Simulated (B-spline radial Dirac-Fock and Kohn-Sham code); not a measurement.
## Conversion-electron coefficients: Ts, 240 keV

Z = 117 (tennessine), transition energy 240 keV. Level of theory: a Dirac-Hartree-Slater potential of the neutral atom with a Latter tail (no hole, which puts coefficients of high multipoles low close above an edge), finite nucleus with surface currents; an atomic code on a B-spline grid. Subshells that would emit electrons below 1 keV are left out.

```csv
subshell,electron energy (keV),E2,E3,M3,M4,M5
K,23.05,0.0947,0.0589,12.6,4.83,1.55
L1,194.78,0.264,1.92,42.9,145,503
L2,195.62,1.53,15.1,9.94,39.7,159
L3,209.77,0.346,2.23,30.4,265,1840
M1,227.70,0.0858,0.730,14.6,59.2,249
M2,228.18,0.452,5.01,3.63,16.6,76.1
M3,231.64,0.113,0.755,11.0,107,835
M4,232.45,0.00241,0.0321,0.242,2.97,28.9
M5,233.01,0.000497,0.0431,0.0886,4.53,79.9
total,,3.17,28.8,139,734,4390
```

Task: For a pure M3 transition, what fraction of decays emits a photon?

Result: 1/(1 + α) = 0.00716 with the total α = 139; the total includes the outer subshells that are not listed.

Values without a named source are computed, but for edge energies of neutral atoms, which are taken from tables.
